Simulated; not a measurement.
input.yaml

```yaml
crystal:
  periodic: [false, false, false]
  atoms:
    - { symbol: B, position_ang: [-0.727129, -0.347725, 0.806939] }
    - { symbol: Si, position_ang: [0.290812, 1.23338, 0.065184] }
    - { symbol: Cl, position_ang: [-2.470615, -0.409594, 0.746599] }
    - { symbol: Cl, position_ang: [0.11177, -1.661991, 1.632693] }
    - { symbol: H, position_ang: [0.84, -2.143778, -0.95526] }
    - { symbol: Cl, position_ang: [0.336824, -1.633938, -2.026615] }
    - { symbol: H, position_ang: [-0.344097, 1.745024, -1.184754] }
    - { symbol: H, position_ang: [0.237545, 2.320683, 1.096554] }
    - { symbol: H, position_ang: [1.72489, 0.897939, -0.181338] }
basis:
  gaussian: { orbitals: def2-SVP }
hamiltonian:
  xc: pbe0
  dispersion: d4
neb:
  order_check: false
  images: 5
  f_tol: 0.2
  max_iterations: 60
  final_atoms:
    - { symbol: B, position_ang: [-1.09902618, -1.78004762, 0.43813033] }
    - { symbol: Si, position_ang: [0.87726992, 1.42538773, -0.34829582] }
    - { symbol: Cl, position_ang: [-2.30050839, -0.53630807, 0.20329198] }
    - { symbol: Cl, position_ang: [-0.25488258, -1.89504964, 1.95778718] }
    - { symbol: H, position_ang: [0.93006823, 0.03306808, -0.88771571] }
    - { symbol: Cl, position_ang: [-0.74491066, -2.90122452, -0.84615834] }
    - { symbol: H, position_ang: [-0.15014923, 2.20738257, -1.09822668] }
    - { symbol: H, position_ang: [0.52459867, 1.38397118, 1.10099188] }
    - { symbol: H, position_ang: [2.21754023, 2.06282029, -0.5198028] }
  initial_path:
    images:
      - { positions_ang: [[-0.727129, -0.347725, 0.806939], [0.290812, 1.23338, 0.065184], [-2.470615, -0.409594, 0.746599], [0.11177, -1.661991, 1.632693], [0.84, -2.143778, -0.95526], [0.336824, -1.633938, -2.026615], [-0.344097, 1.745024, -1.184754], [0.237545, 2.320683, 1.096554], [1.72489, 0.897939, -0.181338]] }
      - { positions_ang: [[-0.6469623, -0.52914181, 0.63920688], [0.3531522, 1.20143799, 0.01253092], [-2.38295347, -0.44456913, 0.61040339], [0.17381692, -1.62498244, 1.66656933], [0.62414914, -1.6329627, -0.87230687], [0.18979481, -1.8293011, -1.80857168], [-0.28456396, 1.7750251, -1.18950256], [0.17919596, 2.11289537, 1.12664779], [1.7943707, 0.97159873, -0.1849752]] }
      - { positions_ang: [[-0.56679561, -0.71055861, 0.47147475], [0.41549241, 1.16949599, -0.04012216], [-2.29529194, -0.47954427, 0.47420779], [0.23586384, -1.58797389, 1.70044567], [0.40829827, -1.1221474, -0.78935374], [0.04276563, -2.02466421, -1.59052837], [-0.22503092, 1.80502619, -1.19425111], [0.12084692, 1.90510775, 1.15674158], [1.8638514, 1.04525845, -0.1886124]] }
      - { positions_ang: [[-0.48662891, -0.89197542, 0.30374263], [0.47783261, 1.13755398, -0.09277525], [-2.20763041, -0.5145194, 0.33801218], [0.29791076, -1.55096533, 1.734322], [0.19244741, -0.61133211, -0.70640061], [-0.10426356, -2.22002731, -1.37248505], [-0.16549789, 1.83502729, -1.19899967], [0.06249789, 1.69732012, 1.18683537], [1.9333321, 1.11891818, -0.19224961]] }
      - { positions_ang: [[-0.69076133, -1.18799949, 0.34853853], [0.61097838, 1.23349856, -0.17794877], [-2.23858974, -0.52178229, 0.29310545], [0.11364631, -1.6656601, 1.8088104], [0.43832102, -0.39653204, -0.76683898], [-0.31781259, -2.44709305, -1.19704281], [-0.16038167, 1.95914571, -1.16540867], [0.21653148, 1.59287047, 1.15822087], [2.02806814, 1.43355222, -0.30143401]] }
      - { positions_ang: [[-0.89489376, -1.48402356, 0.39333443], [0.74412415, 1.32944315, -0.2631223], [-2.26954906, -0.52904518, 0.24819871], [-0.07061813, -1.78035487, 1.88329879], [0.68419462, -0.18173198, -0.82727735], [-0.53136163, -2.67415878, -1.02160058], [-0.15526545, 2.08326414, -1.13181768], [0.37056507, 1.48842083, 1.12960638], [2.12280419, 1.74818626, -0.4106184]] }
      - { positions_ang: [[-1.09902618, -1.78004762, 0.43813033], [0.87726992, 1.42538773, -0.34829582], [-2.30050839, -0.53630807, 0.20329198], [-0.25488258, -1.89504964, 1.95778718], [0.93006823, 0.03306808, -0.88771571], [-0.74491066, -2.90122452, -0.84615834], [-0.15014923, 2.20738257, -1.09822668], [0.52459867, 1.38397118, 1.10099188], [2.21754023, 2.06282029, -0.5198028]] }
```

Command:

```bash
$ dft run input.yaml --threads 2 --pin off --max-ram 3072MiB --backend cpu --events-out ev --progress --plain --runs-dir out
```

Hardware: 2 threads of Arm Neoverse V2 (shared host).

Task: Roughly how long does this run take, and how much memory?

Result: 4.4 min, with a peak of 0.26 GiB, for 21 band iterations.
